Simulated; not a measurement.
Reactions of `OB(S)[SiH2]Cl`.

Calculated with an electronic-structure code (gas phase, PBE0-D4/def2-TZVP geometries, no zero-point term in ΔE). CCSD(T)/CBS is the MP2 limit (def2-TZVPP, def2-QZVPP) plus CCSD(T) − MP2 in def2-TZVPP, frozen cores. This one scheme is used for every species, atoms too. Functionals use def2-TZVPP. Open shells (•) are unrestricted, without spin–orbit coupling. Spin–orbit coupling would lower the free atoms: a little for B, Cl, O, S, Si. One conformer a species, not always the lowest.

| reaction | ωB97X-V (kJ/mol) | PBE-D4 (kJ/mol) | B2PLYP (kJ/mol) |
| --- | --- | --- | --- |
| `OB(S)[SiH2]Cl` + H₂O → `OB(O)S` + `[SiH3]Cl` | -137 | -119 | -143 |
| `OB(S)[SiH2]Cl` + H₂S → `OB(S)S` + `[SiH3]Cl` | -78 | -70 | -82 |
| `OB(S)[SiH2]Cl` + `BN(C)[SiH3]` → `CN([SiH3])[SiH2]Cl` + `BB(O)S` | 78 | 91 | 81 |
| `OB(S)[SiH2]Cl` + CH₃OH → `COB(O)S` + `[SiH3]Cl` | -147 | -128 | -152 |
| `OB(S)[SiH2]Cl` + `O=COC[SiH3]` → `O=COB(O)S` + `[SiH3]C[SiH2]Cl` | -231 | -215 | -235 |
| `OB(S)[SiH2]Cl` + `F[SiH]([SiH3])S` → `F[SiH]([SiH3])[SiH2]Cl` + `OB(S)S` | -7 | -7 | -5 |
| `OB(S)[SiH2]Cl` → B• + Cl• + 4 H• + O• + S• + Si• | 3131 | 3163 | 3063 |
| `OB(S)[SiH2]Cl` + `[CH3][AlH2]` → `[AlH2][SiH2]Cl` + `CB(O)S` | -27 | -26 | -26 |
| `OB(S)[SiH2]Cl` → `[SiH3]OB(S)Cl` | -93 | -75 | -99 |
| `OB(S)[SiH2]Cl` + `N[SiH2]N` → `N[SiH2]N[SiH2]Cl` + `OBS` | -93 | -78 | -97 |

Q: Give the CCSD(T)/CBS values in the same order. (Best estimate.)

A: the program gave: -132, -78, 78, -146, -238, -5, 3109, -27, -95, -96 kJ/mol.

Largest T1 diagnostic: 0.015, for `O=COB(O)S`.

Wall-clock times of runs on species here (3 to 13 atoms): PBE-D4/def2-TZVPP single point (23 runs), 0.2 to 4.5 s each; PBE0-D4/def2-TZVP vibrational analysis (17 runs), 0.8 s to 3.8 min each. They ran on 2 to 4 threads of various AMD EPYC, Arm Neoverse and Intel Xeon processors (where recorded). Some hosts were shared with other jobs. The program was a development build.
